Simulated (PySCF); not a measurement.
**Mayer bond orders and bond lengths**

Compound: Al(NMe3)F3, C₃H₉AlF₃N.
Structure used (PBE0-D3(BJ)/def2-SVP), in Å, numbered top down from 1:
```xyz
17
C3H9AlF3N angstrom
Al     0.161    0.233   -1.807
N     -0.014   -0.020    0.160
C      0.633    1.126    0.816
C     -1.451   -0.071    0.473
C      0.652   -1.284    0.510
H      0.560    1.042    1.914
H      0.146    2.050    0.478
H      1.689    1.157    0.515
H     -1.920    0.863    0.136
H     -1.904   -0.907   -0.075
H     -1.612   -0.201    1.556
H      0.174   -2.102   -0.045
H      1.706   -1.226    0.208
H      0.582   -1.476    1.594
F      1.824    0.255   -1.988
F     -0.629    1.693   -2.017
F     -0.626   -1.132   -2.367
```

Bond orders from the PBE0/pcSseg-1 (pcSseg-2 on Al) density (PySCF). Geometry: PBE0-D3(BJ)/def2-SVP; no solvent, vibrations or thermal averaging.

(1) Set the Mayer orders of the bonds beside their lengths.

(2) Sum the orders of all bonds at each heavy atom with more than one neighbour.

Results:

(1) 
```csv
bond,length (Å),Mayer order
Al1–N2,1.991,0.424
Al1–F15,1.673,0.849
Al1–F16,1.673,0.848
Al1–F17,1.673,0.847
N2–C3,1.471,0.896
N2–C4,1.471,0.896
N2–C5,1.471,0.896
C3–H6,1.103,0.957
C3–H7,1.098,0.949
C3–H8,1.098,0.949
C4–H9,1.098,0.949
C4–H10,1.098,0.949
C4–H11,1.103,0.957
C5–H12,1.098,0.949
C5–H13,1.098,0.949
C5–H14,1.103,0.957
```

(2) Al1 2.968, N2 3.112, C3 3.751, C4 3.751, C5 3.751. Orders between atoms that aren't bonded are not in these sums.

Mayer orders depend on the basis set.

The PBE0/pcSseg-1 Al:pcSseg-2 NMR shielding run behind this (17 atoms in its input) took 70 s (wall time) on one thread of Intel Xeon at 2.7 GHz, with a peak memory of 1 GiB. The host was shared with other jobs, which can slow a run.
